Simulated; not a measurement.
Values are calculated unless marked as measured or tabulated.
Correlation energies from several functionals, in hartree. Species: Sc3+ [Ar]; Mc [Rn] 5f14 6d10 7s2 7p3; O4+ [He] 2s2; Ga+ [Ar] 3d10 4s2; He [He]. Code: a radial shooting solver on a logarithmic mesh with Libxc functionals. Model: non-relativistic Kohn-Sham, exchange-only B88, spin-polarised, spherical densities, point nucleus. Every spin shell is full or empty, so the densities are truly spherical. Functionals are evaluated on that one density, not self-consistently.

functional      Sc3+       Mc       O4+      Ga+         He
PW92         -1.5504  -12.515  -0.30769  -2.7128   -0.11165
VWN5         -1.5577  -12.562  -0.30911  -2.7255   -0.11204
PZ           -1.5474  -12.532  -0.30713  -2.7090   -0.11147
Wigner      -0.95254  -6.1762  -0.20649  -1.5953  -0.095502
PBE         -0.75313  -7.6150  -0.10076  -1.4298  -0.040881
PBEsol      -0.87369  -8.4574  -0.12474  -1.6398  -0.051428
AM05         -1.4123  -11.882  -0.26997  -2.4991  -0.097083
OP (B88)    -0.78395  -6.3036  -0.13397  -1.4029  -0.051022
revTPSS     -0.77284  -7.6597  -0.10725  -1.4571  -0.045296
SCAN        -0.73735  -7.6669  -0.10279  -1.4495  -0.037673
r2SCAN      -0.74485  -7.6688  -0.10313  -1.4590  -0.037673

Run times: 5 timed runs behind this needed 0.06 to 0.38 s of wall time each (median 0.12 s), on one thread (processor not recorded).
